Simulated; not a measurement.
C4H2F4, SMILES `FC1=C(F)C(F)(F)C1`. The species carries charge 0 and has multiplicity 1.

Cartesian coordinates in Å:
```
F 0.526 -2.299 0.585
C 0.218 -1.049 0.356
C -0.254 -0.054 1.101
F -0.608 0.105 2.353
C -0.247 0.894 -0.055
F 0.573 1.962 0.053
F -1.449 1.372 -0.443
C 0.304 -0.267 -0.923
H 1.310 -0.087 -1.307
H -0.373 -0.577 -1.720
```

(1) What are the harmonic wavenumbers in cm⁻¹ at PBE0-D4/def2-TZVP (finite differences of forces, unscaled)? (Best estimate.)

(2) Is this a minimum?

(3) Give the ideal-gas thermochemistry at 298.15 K and 1 bar (rigid rotor, harmonic oscillator; point group Cs, symmetry number 1).

(4) And at 400, 500, 600, 800 and 1000 K?

## Answers

(1) The program gave: 119, 200, 248, 319, 377, 436, 493, 602, 662, 668, 770, 925, 950, 1084, 1113, 1180, 1213, 1222, 1360, 1416, 1481, 1870, 3083, 3145.

(2) Yes, all 24 modes are real.

(3) Zero-point energy 149.1 kJ/mol; H(298) − E = 168.8 kJ/mol; entropy 340.8 J/(mol·K), of which translation 169.2, rotation 118.1, vibration 53.5; G(298) − E = 67.2 kJ/mol.

(4) 
| T (K) | H − E (kJ/mol) | S (J/mol/K) | G − E (kJ/mol) |
| --- | --- | --- | --- |
| 400 | 180.8 | 375.2 | 30.7 |
| 500 | 194.6 | 406.0 | -8.4 |
| 600 | 210.1 | 434.2 | -50.4 |
| 800 | 244.6 | 483.7 | -142.4 |
| 1000 | 282.4 | 525.8 | -243.4 |

Wall-clock times of runs on this molecule (10 atoms): PBE0-D4/def2-TZVP relaxation, 54 s; PBE0-D4/def2-TZVP vibrational analysis, 4.6 min. They ran on 4 threads of Arm Neoverse V1. The hosts were shared, and the program was a development build.
